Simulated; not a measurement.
Reaction (ligand exchange at a B–C bond): `N#CB(F)F` + CH₃OH → `COB(F)F` + `C#N`

Isolated molecules relaxed with PBE0-D4/def2-TZVP; ΔE leaves out vibrations. CBS: MP2 limit from def2 TZ/QZ plus the TZ coupled-cluster correction, frozen cores. This one scheme is used for every species. DFT in def2-TZVPP. Each species was taken in one conformer, which may not be the lowest.

`N#CB(F)F`:

```xyz
5

N    -0.539   -0.793   -1.876
C    -0.245   -0.360   -0.852
B     0.150    0.221    0.523
F     0.184    1.514    0.698
F     0.450   -0.582    1.507
```

CH₃OH:

Cartesian coordinates in Å:
```
C -0.091 0.339 0.058
O -0.269 -1.056 -0.014
H -1.040 0.766 0.384
H 0.165 0.780 -0.913
H 0.679 0.626 0.786
H 0.555 -1.454 -0.301
```

`COB(F)F`:

Z-matrix (Å, degrees):
```
C
O 1 1.417
H 1 1.091 2 111.8
H 1 1.091 2 108.6 3 120.8
H 1 1.091 2 108.6 3 -120.8
B 2 1.338 1 122.7 3 0.0
F 6 1.328 2 123.0 1 -0.0
F 6 1.321 2 119.2 1 180.0
```

`C#N`:

Z-matrix (Å, degrees):
```
C
N 1 1.146
H 1 1.069 2 180.0
```

CCSD(T)/CBS gives -105.6 kJ/mol.

**Question.** Another level gave -104.9 kJ/mol. Which?
A. PBE0/def2-TZVPP
B. CAM-B3LYP-D4/def2-TZVPP
C. revPBE-D4/def2-TZVPP
D. r2SCAN-D4/def2-TZVPP

**Answer.** D. r2SCAN-D4 -104.9, revPBE-D4 -93.5, PBE0 -100.4, CAM-B3LYP-D4 -110.1 kJ/mol.

Largest T1 diagnostic among the species: 0.014.

Leaving LDA and LC-ωPBE aside and taking each functional with its dispersion term where it has one, the values, not all of them listed here, spread over 18.6 kJ/mol, from BHLYP-D4 to revPBE-D4. LDA lies −12.5 kJ/mol from PBE without D4. From PBE to PBE0 (25 % exact exchange), in def2-TZVPP and without D4, ΔE moves by −6.1 kJ/mol. In def2-TZVPP, CCSD(T) changes the Hartree–Fock value by +9.7 kJ/mol (the triples alone add +1.8 kJ/mol) and MP2 changes it by +11.0 kJ/mol.

CCSD(T)/CBS has its own doubt, a few kJ/mol and more with outer-core shells, so smaller differences from it don't rank the levels.

Wall times of runs on species here (3 to 8 atoms): revPBE-D4/def2-TZVPP single point (4 runs), 0.25 to 2 s each; PBE-D4/def2-TZVPP single point (4 runs), 0.35 to 2.5 s each; CAM-B3LYP-D4/def2-TZVPP single point (4 runs), 0.4 to 3.1 s each; B3LYP-D4/def2-TZVPP single point (4 runs), 0.35 to 3.4 s each; PBE0-D4/def2-TZVP relaxation (4 runs), 1.3 to 45 s each; PBE0-D4/def2-TZVP vibrational analysis (4 runs), 3.6 s to 1.9 min each. They ran on 2 threads (processor not recorded). The program was a development build.
